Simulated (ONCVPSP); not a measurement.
# As (Z = 33): excitation energies, all-electron against ONCV

- Element: arsenic (As)
- Generator: ONCVPSP 4.0.1
- Type: optimised norm-conserving Vanderbilt (ONCV)
- Functional: PBE
- Relativity: scalar-relativistic
- Frozen core: [Ne]
- Valence charge: 23
- Reference configuration: 3s2 3p6 3d10 4s2 4p2 (charge +1)
- Partial waves: 3s+4s: rc 0.85 bohr, ncon 3, nbas 7, qcut 15.4 1/bohr, 2 projectors; 3p+4p: rc 1.25 bohr, ncon 4, nbas 7, qcut 13.8 1/bohr, 2 projectors; 3d: rc 0.90 bohr, ncon 3, nbas 7, qcut 19.1 1/bohr, 2 projectors, debl 3.9 Ha
- Local potential: polynomial inside 0.75 bohr (lpopt 5, dvloc0 -1 Ha)
- Core correction: Teter function, fcfact 3.75, rcfact 1.5

Energies are relative to the spin-unpolarised reference configuration 3s2 3p6 3d10 4s2 4p2; without spin polarisation the order of configurations can differ from experiment.

```
valence configuration  charge  ΔE all-electron (eV)  error AE − PS (meV)
 3s2 3p6 3d10 4s2 4p3       0                -9.149                 +1.1
 3s2 3p6 3d10 4s2 4p1      +2                17.918                 -2.3
 3s2 3p6 3d10 4s2 4p0      +3                45.622                 -5.7
 3s2 3p5 3d10 4s2 4p3      +1               135.259                  -14
```

Run time: the ONCVPSP run behind this took 4.5 s of wall time on one thread (processor not recorded).
